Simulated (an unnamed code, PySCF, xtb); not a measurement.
Reaction 5 R1 + R2 → P1 + P2 + 2 P3 + 2 P4, each structure at its B3LYP-D3(BJ)/def2-TZVP stationary point, reached from a drawn start (curvature not checked).
P1: CH4 (SMILES C), charge 0, multiplicity 1.
R1: H2 (SMILES [H][H]), charge 0, multiplicity 1.
P2: H2O (SMILES O), charge 0, multiplicity 1.
P3: HF (SMILES F), charge 0, multiplicity 1.
P4: SiH4 (SMILES [SiH4]), charge 0, multiplicity 1.
R2, CH6F2OSi2 (SMILES C[Si](F)(F)O[SiH3]) (charge 0, multiplicity 1):
```
atom    x (Å)    y (Å)    z (Å)
----  -------  -------  -------
Si    -0.7114  -0.4260   0.4157
O      0.7100   0.0529  -0.1693
Si     2.3355  -0.1393  -0.3407
F     -1.0013  -1.9114  -0.0834
F     -0.6120  -0.5185   2.0036
C     -2.0762   0.6986  -0.0802
H      2.6272  -1.4842  -0.8819
H      2.9975   0.0268   0.9710
H      2.8124   0.8965  -1.2801
H     -1.8914   1.7095   0.2862
H     -2.1619   0.7402  -1.1671
H     -3.0285   0.3550   0.3263
```

P less R. No zero-point or thermal terms. One arrangement of each flexible species, with no search for the lowest.

Frozen-core correlation throughout.

Codes used: the unnamed code with Gaussian orbitals; PySCF for the D3/D4 terms; xtb for the GFN methods. All values are computed, each at the level named.

The comparison value is 99.40 kcal/mol (CCSD(T)/cc-pV(T+d)Z). It is a level with limits of its own, not the exact answer.

Task: Order these levels by how close they come to the comparison value for the reaction energy, closest first: HF/cc-pV(T+d)Z, BLYP-D3(BJ)/def2-TZVPP, PBE/def2-TZVPP, GFN1-xTB, HF/cc-pV(Q+d)Z. Give each level's value less the comparison value.

Result: BLYP-D3(BJ)/def2-TZVPP (-1.14 kcal/mol), GFN1-xTB (-2.73 kcal/mol), HF/cc-pV(Q+d)Z (-3.77 kcal/mol), HF/cc-pV(T+d)Z (-4.68 kcal/mol), PBE/def2-TZVPP (-11.11 kcal/mol)
